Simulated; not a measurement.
Reactions of C2H10Si3, SMILES `C=C([SiH3])[SiH2][SiH3]`.

Gas-phase electronic energies from the program, PBE0-D4/def2-TZVP geometries. CCSD(T)/CBS is the MP2 limit (def2-TZVPP, def2-QZVPP) plus CCSD(T) − MP2 in def2-TZVPP, frozen cores. This one scheme is used for every species, atoms too. No spin–orbit coupling; open shells (•) take unrestricted orbitals. Spin–orbit coupling would lower the free atoms: a little for C, Si. One conformer a species, not always the lowest. Close contacts that the SMILES don't draw, and that count in the energies: H···Si 1.62 Å in `C[SiH2]C1[SiH2][SiH2]1`.

(1) Order these by ΔE at CCSD(T)/CBS, lowest first. (An estimate is asked.)
A. `C=C([SiH3])[SiH2][SiH3]` + H₂ → `C=C([SiH3])[SiH3]` + SiH₄
B. `C=C([SiH3])[SiH2][SiH3]` + `OBO` → `OBO[SiH2][SiH3]` + `C=C[SiH3]`
C. `C=C([SiH3])[SiH2][SiH3]` + `C=C=C` → `C=C=C[SiH2][SiH3]` + `C=C[SiH3]`
D. `C=C([SiH3])[SiH2][SiH3]` + HCl → `[SiH3][SiH2]Cl` + `C=C[SiH3]`
E. `C=C([SiH3])[SiH2][SiH3]` → `C=C([SiH3])[SiH3]` + `[SiH2]`
F. `C=C([SiH3])[SiH2][SiH3]` → 2 C• + 10 H• + 3 Si•
G. `C=C([SiH3])[SiH2][SiH3]` → `C[SiH2]C1[SiH2][SiH2]1`
H. `C=C([SiH3])[SiH2][SiH3]` + `NN[SiH3]` → `NN([SiH3])[SiH3]` + `C=C[SiH2][SiH3]`

Largest T1 diagnostic: 0.014, for `[SiH2]`.

Answers

(1) D (-85.0 kJ/mol), B (-74.8 kJ/mol), H (-49.6 kJ/mol), A (-17.3 kJ/mol), C (-6.1 kJ/mol), G (+4.2 kJ/mol), E (+238.7 kJ/mol), F (+5008.1 kJ/mol).

Wall times of runs on species here (2 to 15 atoms): PBE0-D4/def2-TZVPP single point (16 runs), 0.05 to 4.9 s each on 2 to 4 threads, plus one NVIDIA H100 GPU for 2 of the runs; PBE0-D4/def2-TZVP vibrational analysis (11 runs), 0.15 s to 2.8 min each on 2 to 4 threads. They ran on various AMD EPYC, Arm Neoverse and Intel Xeon processors (where recorded). Some hosts and some GPUs were shared, and the program was a development build.
